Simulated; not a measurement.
Valence configurations of the mendelevium ion Md3+ (all share [Rn]). Calculated with a radial shooting solver on a logarithmic mesh with Libxc functionals: Dirac Kohn-Sham, PBE, spin-unpolarised, spherical densities, finite nucleus; open shells are shared between the two j in proportion to 2j + 1; Fermi nuclear charge, rms radius 5.89 fm (estimated from 0.836 A^(1/3) + 0.57 fm). Energies are relative to 5f12; eigenvalues in eV.

valence,E (eV),e(5f5/2),e(5f7/2),e(6d3/2),e(6d5/2),e(7p1/2)
5f12,0.000,-36.724,-34.453,-,-,-
5f11.5 7s0.5,5.878,-40.208,-37.881,-,-,-
5f11.5 7p0.5,9.581,-40.988,-38.659,-,-,-20.756
5f11 7s1,13.003,-43.791,-41.408,-,-,-
5f11 6d1,13.490,-41.778,-39.402,-26.054,-24.743,-
5f11 7p1,20.734,-45.339,-42.952,-,-,-21.964
5f10 6d2,30.366,-46.945,-44.464,-27.778,-26.318,-
5f9.5 6d2.5,40.125,-49.564,-47.031,-28.620,-27.085,-
5f10 7p2,48.007,-54.232,-51.731,-,-,-24.261
5f8.5 6d3.5,62.372,-54.860,-52.222,-30.267,-28.580,-

NIST lists [Rn] 5f12 as the ground configuration; this level of theory agrees among the configurations tried. The energies are those of spherical spin-averaged densities, not of single terms.

Run times: 10 timed runs behind this needed 0.19 to 0.21 s of wall time each (median 0.2 s), on one thread (processor not recorded).
